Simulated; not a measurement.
Reactions of `[F][Sn][Cl]`.

Gas-phase electronic energies from the program, PBE0-D4/def2-TZVP geometries. CCSD(T)/CBS adds triple-zeta CCSD(T) − MP2 to the extrapolated MP2 energy (def2 sets, frozen cores). This one scheme is used for every species. DFT in def2-TZVPP. def2 core potentials past Kr. For In, Sn, Ti outer-core shells are correlated without core-valence functions, which leaves a few kJ/mol of doubt a bond. Scalar relativity is left out up to krypton. One conformer a species, not always the lowest.

```tsv
reaction	PBE-D4 (kcal/mol)	ωB97X-V (kcal/mol)	r2SCAN-D4 (kcal/mol)	HF/CBS(def2) (kcal/mol)	CCSD(T)/CBS(def2) (kcal/mol)
`[F][Sn][Cl]` + `[SiH3][O][In]([Cl])[Cl]` → `[SiH3][O][Sn][Cl]` + `[F][In]([Cl])[Cl]`	0.7	1.2	1.0	1.5	1.6
`[F][Sn][Cl]` + H₂S → `[SH][Sn][Cl]` + H–F	0.3	3.8	1.6	4.6	0.3
`[F][Sn][Cl]` + `CS[SiH](Cl)Cl` → `C[S][Sn][Cl]` + `F[SiH](Cl)Cl`	-15.4	-14.9	-17.4	-19.7	-17.6
`[F][Sn][Cl]` + CH₄ → `[CH3][Sn][Cl]` + H–F	34.8	35.5	36.3	36.1	32.5
`[F][Sn][Cl]` + `COB(C)S` → `[CH3][Sn][F]` + `COB(S)Cl`	22.7	22.4	23.1	23.7	22.1
`[F][Sn][Cl]` + `[BH2][Zn][CH2]C` → `C[CH2][Sn][Cl]` + `[BH2][Zn][F]`	3.7	2.8	3.2	-0.4	1.3
`[F][Sn][Cl]` + `CB[SiH2]SC` → `C[S][Sn][F]` + `CB[SiH2]Cl`	0.1	1.2	0.0	1.3	0.2
`[F][Sn][Cl]` + `CC1=CC(C)=[O+][Ti-]([OH])([OH])([OH])[O]1` → `CC1=CC(C)=[O+][Sn-]([Cl])[O]1` + `[OH][Ti]([OH])([OH])[F]`	-14.2	-15.6	-14.1	-14.8	-12.7
`[F][Sn][Cl]` + `CO[Si](O)([SiH3])Cl` → `C[O][Sn][F]` + `O[Si]([SiH3])(Cl)Cl`	14.1	15.9	15.7	21.1	15.5
`[F][Sn][Cl]` + `[OH][Al-]1([F])[O]C(C(F)(F)F)=CC(C(F)(F)F)=[O+]1` → `FC(F)(F)C1=CC(C(F)(F)F)=[O+][Sn-]([Cl])[O]1` + `[OH][Al]([F])[F]`	8.5	9.3	9.6	12.2	5.9
```

Largest T1 diagnostic: 0.023, for `[OH][Ti]([OH])([OH])[F]`.

Wall-clock times of runs on species here (2 to 21 atoms): PBE-D4/def2-TZVPP single point (30 runs), 0.2 to 10 s each on 2 to 11 threads, plus one NVIDIA H100 GPU for 5 of the runs; PBE0-D4/def2-TZVP vibrational analysis (23 runs), 1.2 s to 8.4 min each on 2 to 11 threads, plus one NVIDIA H100 GPU for one of the runs. They ran on various AMD EPYC, Arm Neoverse and Intel Xeon processors (where recorded). Some hosts and some GPUs were shared, so the times are rough. The program was a development build.
